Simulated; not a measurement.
Values are calculated unless marked as measured or tabulated.
Polarisability of neutral thorium, [Rn] 6d2 7s2, at imaginary frequency. Level of theory: non-relativistic Kohn-Sham, LDA (Slater exchange, Perdew-Wang correlation), spin-polarised, spherical densities, point nucleus; open shells are filled with parallel spins first (spin-orbit coupling, left out, can overturn this in heavy ions); relativity is left out, which matters for an element this heavy (a radial shooting solver on a logarithmic mesh with Libxc functionals). Response by self-consistent Sternheimer equations with the Hartree and adiabatic LDA kernel.

w (hartree),alpha1(iw) (bohr^3)
0.00266,209.0
0.0143,205.5
0.0360,188.3
0.0697,150.0
0.118,102.8
0.186,64.55
0.280,39.85
0.413,24.94
0.605,15.69
0.892,9.625
1.35,5.546
2.12,2.922
3.59,1.358
6.94,0.4943
17.5,0.1118

Static values: alpha1 = 209.2 bohr^3 (30.99 angstrom^3; uncoupled 444.1). C6 = 4017, triple-dipole C9 = 591000 atomic units. One-pole (London) frequency 4 C6 / (3 alpha1^2) = 0.122 hartree, against 0.127 for minus the highest occupied eigenvalue. The dipole shielding factor is 1.000, as the force sum rule N/Z = 1.000 demands. Recommended static value: 217 bohr^3 (Schwerdtfeger and Nagle, 2023 table).

Timing: the run behind this took 3.4 s of wall time on one thread (processor not recorded).
